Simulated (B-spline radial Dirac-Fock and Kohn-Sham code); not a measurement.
# Magnetic form factor of the 5d shell of Hs³²⁺

System: the Hs³²⁺ ion, configuration [Xe] 4f14 5d8 (predicted ground configuration).

These are calculated numbers from a radial atomic solver; the model is Dirac-Fock orbitals of the configuration average with a finite nucleus. ⟨j_K⟩ is the integral of the 5d radial density with the spherical Bessel function j_K(4πsr), s = sin θ/λ.

```tsv
s (Å⁻¹)	⟨j0⟩	⟨j2⟩	⟨j4⟩
0	1.0000	0.0000	0.0000
0.05	0.9932	0.0027	0.0000
0.1	0.9732	0.0107	0.0000
0.15	0.9404	0.0236	0.0002
0.2	0.8962	0.0407	0.0006
0.25	0.8418	0.0614	0.0014
0.3	0.7791	0.0845	0.0028
0.35	0.7099	0.1091	0.0050
0.4	0.6363	0.1341	0.0081
0.45	0.5604	0.1584	0.0123
0.5	0.4842	0.1810	0.0177
0.6	0.3381	0.2177	0.0318
0.7	0.2104	0.2392	0.0500
0.8	0.1090	0.2434	0.0706
0.9	0.0369	0.2312	0.0914
1	-0.0069	0.2056	0.1101
1.1	-0.0264	0.1711	0.1246
1.2	-0.0277	0.1325	0.1333
1.4	0.0002	0.0603	0.1315
1.6	0.0353	0.0115	0.1082
```

Radial moments of the shell: ⟨r²⟩ = 0.3684, ⟨r⁴⟩ = 0.1886, ⟨r⁶⟩ = 0.1226 in powers of bohr.
